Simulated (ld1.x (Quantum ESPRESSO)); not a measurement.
## Logarithmic derivatives: Am (Z = 95), RRKJ

americium (Am), norm-conserving RRKJ (Kleinman–Bylander form), made with ld1.x (Quantum ESPRESSO) 7.5 (LDA (PZ), scalar-relativistic). Core [Xe] 4f14 5d10 5f6, reference 6s2 6p6 6d1 7s0.5 7p0 (charge +1.5). Waves: 6s (bound): rc 1.25 bohr; 6p (bound): rc 2.20 bohr; 6d (bound): rc 2.10 bohr; 6f channel at 0.45 Ry: rc 2.30 bohr. Local part: all-electron potential smoothed inside 2.00 bohr (lloc = -1). Core correction: Bessel-smoothed model core inside 1.15 bohr. rho0 = 0.01.

Occupied shells without a wave of their own: 7s. They enter only through the test configuration that unscreens the potential, and ld1.x also counts them in the model core charge.

The phase is arctan(r·u′/u) with u = r·R(r), unwrapped; energies in Ry, scanned from -7 to 5 Ry. A pole is an energy at which the radial function vanishes at the test radius. The pseudo phase is shifted by a multiple of π to meet the all-electron one at the reference energy, and phase errors are pseudo minus all-electron; the curves can meet again beyond the range given. Levels narrower than the energy grid can be missing from the lists of poles.

Problem. For each channel, where are the poles, and over which energies does the pseudopotential scatter like the atom?

Solution.

| channel | radius (bohr) | reference energy (Ry) | poles, all-electron | poles, pseudo | unbroken range about the reference energy with phases within 0.05 rad | phase error 1 Ry above the reference energy (rad) |
| --- | --- | --- | --- | --- | --- | --- |
| s | 2.50 | -4.73 | -4.52, 4.31 | -4.52, 4.69 | below -0.5 | +0.001 |
| p | 2.50 | -2.61 | -1.95 | -1.95, 4.91 | below 0.7 | -0.002 |
| d | 2.50 | -0.83 | 1.17 | 1.10 | below 3.0 | -0.004 |
| f | 2.50 | 0.45 | -0.99 | 2.52 | -0.4 to 0.9 | -1.038 |

Note: ghost state, extra bound levels that the all-electron valence spectrum of the same l lacks: f at -257.9 eV. A true bound ghost makes a file unfit for plane-wave use. ld1.x takes every shell without a wave as core, so the model core holds the 7s electrons as well and exchange and correlation see them twice. This cancels in the reference configuration, but the file is broken for other ones, and its errors say nothing about a proper core correction.

Phases in the p channel:

```tsv
E (Ry)	all-electron	pseudo
-7.00	1.385	1.385
-6.48	1.373	1.373
-5.96	1.357	1.357
-5.44	1.337	1.337
-4.92	1.307	1.307
-4.40	1.261	1.260
-3.88	1.171	1.170
-3.36	0.899	0.897
-2.84	-0.668	-0.669
-2.32	-1.441	-1.441
-1.80	-1.603	-1.605
-1.28	-1.683	-1.685
-0.76	-1.742	-1.748
-0.24	-1.802	-1.812
0.28	-1.876	-1.899
0.80	-1.988	-2.043
1.32	-2.196	-2.366
1.84	-2.679	-3.228
2.36	-3.572	-4.074
2.88	-4.136	-4.389
3.40	-4.371	-4.529
3.92	-4.488	-4.611
4.44	-4.559	-4.669
4.96	-4.606	-4.717
```

The phases are scanned on a grid, which can step over a narrow ghost, so a range of agreement may be shorter than given.

Run time: the run behind this took 2.7 s of wall time on one thread (processor not recorded).
